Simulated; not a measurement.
Results of a calculation; reference values are marked as such.
Task: Coulomb parameter of the 6d shell of the dubnium ion Db3+ in the model configuration [Rn] 5f14 6d0.5 7s1.5, as a second difference U = [E(n + 0.5) + E(n - 0.5) - 2 E(n)] / (0.5)^2 with all orbitals relaxed. "Bare": the charge of the atom changes with n. "Screened": the 7s shell takes up the change at fixed total charge, which measures U(6d,6d) + U(7s,7s) - 2 U(6d,7s). Level of theory: scalar-relativistic Kohn-Sham, r2SCAN, spin-unpolarised, spherical densities, finite nucleus; meta-GGA in the generalised Kohn-Sham scheme; Fermi nuclear charge, rms radius 5.96 fm (estimated from 0.836 A^(1/3) + 0.57 fm) (a radial shooting solver on a logarithmic mesh with Libxc functionals). Estimate both.

Result: U(bare) = 10.498 eV, U(screened by 7s) = 0.038 eV, against the Slater integral F0(6d,6d) = 12.240 eV with frozen orbitals.

Time and hardware: 5 timed runs behind this needed 0.22 to 0.25 s of wall time each (median 0.23 s), on one thread (processor not recorded).
